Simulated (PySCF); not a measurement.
**A survey of 15N NMR shifts**

- shielding tensors at PBE0/pcSseg-1 (GIAO)
- structure optimised with GFN2-xTB
- code: PySCF 2.14.0 with density-fitted response routines
- single conformer, no solvent, one averaged value for each set of equivalent atoms, no relativistic terms

Shieldings were converted by a linear fit to measured shifts: 15N: δ = -148.07 − 0.921σ (rms 6.3 ppm, 71 shifts vs CH3NO2, solution or neat liquid). A few per cent of atoms miss by over 2 rms, more outside the fitted compound classes.

Give the 15N shifts of `Cc1cn(C(C)(C)C)nn1`, `CO[C@@](C)(CC#N)[SiH2]N`, `CCC(C)(C)n1nccn1`, `CCC(C)(C)n1ccnn1`, `Cc1c(C(C)C)nnn1C`, `S[SiH2][SiH2]c1ccccn1`.

## Answers


```csv
compound,environment,δ (ppm)
[CH3:1][c:2]1[cH:3][n:4]([C:5]([CH3:6])([CH3:7])[CH3:8])[n:9][n:10]1,N9: pyridine-type nitrogen of an azole,-24.9
[CH3:1][c:2]1[cH:3][n:4]([C:5]([CH3:6])([CH3:7])[CH3:8])[n:9][n:10]1,N10: pyridine-type nitrogen of an azole,-34.0
[CH3:1][c:2]1[cH:3][n:4]([C:5]([CH3:6])([CH3:7])[CH3:8])[n:9][n:10]1,N4: pyrrole-type ring nitrogen,-129.3
[CH3:1][O:2][C@@:3]([CH3:4])([CH2:5][C:6]#[N:7])[SiH2:8][NH2:9],N7: nitrile nitrogen,-113.8
[CH3:1][O:2][C@@:3]([CH3:4])([CH2:5][C:6]#[N:7])[SiH2:8][NH2:9],"N9: nitrogen bonded to Si, 2 H",-391.8
[CH3:1][CH2:2][C:3]([CH3:4])([CH3:5])[n:6]1[n:7][cH:8][cH:9][n:10]1,N7/10: pyridine-type nitrogen of an azole (×2),-64.7
[CH3:1][CH2:2][C:3]([CH3:4])([CH3:5])[n:6]1[n:7][cH:8][cH:9][n:10]1,N6: pyrrole-type ring nitrogen,-123.2
[CH3:1][CH2:2][C:3]([CH3:4])([CH3:5])[n:6]1[cH:7][cH:8][n:9][n:10]1,N10: pyridine-type nitrogen of an azole,-27.0
[CH3:1][CH2:2][C:3]([CH3:4])([CH3:5])[n:6]1[cH:7][cH:8][n:9][n:10]1,N9: pyridine-type nitrogen of an azole,-42.6
[CH3:1][CH2:2][C:3]([CH3:4])([CH3:5])[n:6]1[cH:7][cH:8][n:9][n:10]1,N6: pyrrole-type ring nitrogen,-131.7
[CH3:1][c:2]1[c:3]([CH:4]([CH3:5])[CH3:6])[n:7][n:8][n:9]1[CH3:10],N8: pyridine-type nitrogen of an azole,-25.5
[CH3:1][c:2]1[c:3]([CH:4]([CH3:5])[CH3:6])[n:7][n:8][n:9]1[CH3:10],N7: pyridine-type nitrogen of an azole,-46.5
[CH3:1][c:2]1[c:3]([CH:4]([CH3:5])[CH3:6])[n:7][n:8][n:9]1[CH3:10],N9: pyrrole-type ring nitrogen,-158.5
S[SiH2][SiH2]c1ccccn1,pyridine-type ring nitrogen,-56.9
```

Time and hardware: 6 timed runs behind this (PBE0/pcSseg-1 NMR shielding; inputs of 18 to 23 atoms) needed 47 s to 1.7 min of wall time each (median 74 s), on one thread of various Arm Neoverse and Intel Xeon processors (where recorded). Some hosts were shared with other jobs, which can slow a run.
